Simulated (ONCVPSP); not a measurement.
**Building the ONCV potential for ytterbium (PBE, scalar-relativistic).**

ONCVPSP 4.0.1 was run on this input:

```
# ATOM AND REFERENCE CONFIGURATION
# atsym  z   nc   nv     iexc    psfile
  Yb 70.00    8    4        4      upf
#
#   n    l    f
    1    0    2.00
    2    0    2.00
    2    1    6.00
    3    0    2.00
    3    1    6.00
    3    2   10.00
    4    0    2.00
    4    1    6.00
    4    2   10.00
    4    3   13.00
    5    0    2.00
    5    1    6.00
#
# PSEUDOPOTENTIAL AND OPTIMIZATION
# lmax
    3
#
#   l,   rc,      ep,       ncon, nbas, qcut
    0    1.65    0.00    4    7    9.00
    1    1.40    0.00    4    7    6.40
    2    0.75    0.00    4    9   21.80
    3    0.65    0.00    4    9   25.40
#
# LOCAL POTENTIAL
# lloc, lpopt,  rc(5),   dvloc0
    4    5    0.55    3.00
#
# VANDERBILT-KLEINMAN-BYLANDER PROJECTORs
# l, nproj, debl
    0    3    1.00
    1    2    0.90
    2    1    2.20
    3    2    3.20
#
# MODEL CORE CHARGE
# icmod, fcfact, rcfact
    3    5.00    1.20
#
# LOG DERIVATIVE ANALYSIS
# epsh1, epsh2, depsh
   -9.00    5.00    0.04
#
# OUTPUT GRID
# rlmax, drl
    6.00    0.01
#
# TEST CONFIGURATIONS
# ncnf
    4
# nvcnf
#   n    l    f
    5
    4    2   10.00
    4    3   14.00
    5    0    2.00
    5    1    6.00
    6    0    2.00
#
    5
    4    2   10.00
    4    3   14.00
    5    0    2.00
    5    1    6.00
    6    0    1.00
#
    4
    4    2   10.00
    4    3   14.00
    5    0    2.00
    5    1    6.00
#
    6
    4    2   10.00
    4    3   13.00
    5    0    2.00
    5    1    6.00
    5    2    1.00
    6    0    2.00
#
```

Command:

```bash
oncvpsp.x < Yb.dat > Yb.out
```

Output (shortened: citation, most of the input echo, consistency checks and plot data are left out):

```
[... start of the log left out ...]
    4    1    6.00    -1.3682419E+01
    4    2   10.00    -7.7842700E+00
    4    3   13.00    -1.3227785E+00
    5    0    2.00    -3.1520188E+00
    5    1    6.00    -2.0984536E+00

Reference configufation results
  iterations    26
  all-electron total energy (Ha)   -1.40581375D+04

Begin loop to  construct optimized pseudo wave functions
and semi-local pseudopoentials for all angular momenta

WARNING wellstate: negative energy specified for n= 6 l=  0
WARNING scattering state with energy  0.25000000
WARNING will be used for the first projector

   Wellstate for l =  0  n =  8
     eigenvalue =   0.2500
     asymptotic potential =   0.7500
     half-point radius =  5.9720

   Wellstate for l =  0  n =  8
     eigenvalue =   1.2500
     asymptotic potential =   1.7500
     half-point radius =  3.7476

Calculating optimized projector #   1

 for l=   0

    Fraction of norm inside rc  0.880213
    Optimizing pswf for qcut=   9.01 a_B^-1,  ecut=  40.61 Ha
    Residual kinetic energy error=  1.45D-07 Ha
 ERROR pspot:  first pseudo wave function has node,          program will stop
 ERROR pspot: try changing psp parameters for this l
```

The run stopped because the optimised pseudo-wave of the first projector has a node, so the radial equation cannot be inverted for a potential.

The run took about 0.32 s on one core of a shared server CPU.
